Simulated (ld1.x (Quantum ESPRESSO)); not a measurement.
## Transferability test, PAW potential for potassium

ld1.x (Quantum ESPRESSO) 7.5 input, shortened:

```
&input
   title='K', zed=19., rel=1, dft='PZ', iswitch=3,
   config='[Ar] 3d0.5 4s0.5 4p0'
 /
 &inputp
   pseudotype=3, lpaw=.true., tm=.true., lloc=-1, rcloc=1.70,
   nlcc=.true., new_core_ps=.true., rcore=1.10,
   which_augfun='PSQ', rmatch_augfun_nc=.true.
 /
6
3S  1  0   2.00   0.00  2.40  2.55  0.0
4S  2  0   0.50   0.00  2.40  2.55  0.0
3P  2  1   6.00   0.00  2.00  2.25  0.0
4P  3  1   0.00   0.00  2.00  2.25  0.0
3D  3  2   0.50   0.00  3.95  4.80  0.0
3D  3  2   0.00   0.50  3.95  4.80  0.0
 &test
   configts(1)='3s2 3p6 3d0.5 4s0.5 4p0'
 /
```

Energies are relative to the spin-unpolarised reference configuration 3s2 3p6 3d0.5 4s0.5 4p0; without spin polarisation the order of configurations can differ from experiment. Not all tests gave a result: test run stopped at test 4 of 9 (negative rho).

Its overlap operator is not positive definite in a basis up to 400 Ry (lowest eigenvalue s -0.06, p -16.02), so the file is unfit for use: the generalised eigenproblem breaks down once the basis is large enough, and its test numbers describe a broken file.

```
valence configuration  charge  ΔE all-electron (eV)  error AE − PS (meV)
  3s2 3p6 3d0 4s1 4p0       0                -1.250                  -12
  3s2 3p6 3d0 4s0 4p0      +1                 3.157                 -5.2
3s2 3p6 3d0 4s0.5 4p0    +0.5                 0.460                 -2.7
```

Levels in the configuration 3s2 3p6 3d0 4s0 4p0:

```tsv
level	all-electron (eV)	pseudo (eV)
3s	-41.356	-41.269
3p	-24.971	-24.872
```

The ghost test of this file was not conclusive.

The calculation behind this needed 1.8 s (wall time) on one thread (processor not recorded).
